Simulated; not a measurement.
Results of a calculation; reference values are marked as such.
Kinetic energies: the exact non-interacting value of the Kohn-Sham orbitals and orbital-free approximations, as 100 (|E| - |E exact|)/|E exact|, negative where the magnitude is too small. Species: Co4+ [Ar] 3d5; Rn [Rn]. Level of theory: non-relativistic Kohn-Sham, LDA (Slater exchange, Perdew-Wang correlation), spin-polarised, spherical densities, point nucleus (a radial shooting solver on a logarithmic mesh with Libxc functionals). Every spin shell is full or empty, so the densities are truly spherical. Functionals are evaluated on that one density, not self-consistently.

\begin{tabular}{lrr}
functional & Co4+ & Rn \\ \hline
exact (hartree) & 1374.54 & 21854.7 \\
Thomas-Fermi & -6.48 & -4.50 \\
von Weizsacker & -48.46 & -65.48 \\
TF + vW & +45.05 & +30.03 \\
TF + vW/9 & -0.76 & -0.66 \\
TF + vW/5 & +3.82 & +2.41 \\
LC94 & -0.01 & +0.03 \\
revAPBEK & +0.35 & +0.19 \\
Pearson & -1.29 & -0.80 \\
LKT & +24.79 & +15.48 \\
DePristo-Kress & -0.09 & -0.19 \\
\end{tabular}

Run times: of two timed runs behind this, the shorter took 0.23 s of wall time and the longer 0.42 s, on one thread (processor not recorded).
